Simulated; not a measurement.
The numbers below are computed, except where a source is named.
Neutral nitrogen, configuration [He] 2s2 2p3 (the NIST ground configuration). Code: a radial shooting solver on a logarithmic mesh with Libxc functionals. Model: scalar-relativistic Kohn-Sham, PBE, spin-unpolarised, spherical densities, point nucleus.

Local quantities along the radius. ELF = 1/(1 + alpha^2) is the electron localisation function; alpha = (tau - tau_W)/tau_unif compares the Pauli kinetic energy density with that of the uniform gas. tau is taken from the large components.

```
   r/bohr * ELF (the largest magnitude, 1, reaches the edge; | marks zero)
  0.01509 |                                                      *
  0.01857 |                                                      *
  0.02305 |                                                      *
  0.02861 |                                                      *
  0.03522 |                                                      *
  0.04372 |                                                      *
  0.05382 |                                                      *
   0.0668 |                                                      *
  0.08225 |                                                      *
   0.1021 |                                                      *
   0.1257 |                                                      *
    0.156 |                                                      *
    0.192 |                                                      *
   0.2383 |                                                    *
   0.2935 |                                        *
   0.3642 |             *
    0.452 |    *
   0.5565 |      *
   0.6907 |                      *
   0.8504 |                                       *
    1.055 |                                             *
    1.299 |                                              *
    1.613 |                                            *
    1.986 |                                     *
    2.464 |                         *
    3.034 |            *
    3.766 |   *
    4.636 |*
    5.754 *
```

On this mesh the ELF has minima near r = 0.50 bohr, which separate the shells, and maxima near 1.2 (0.85).

Cost: the calculation behind this took 0.07 s of wall time on one thread (processor not recorded).
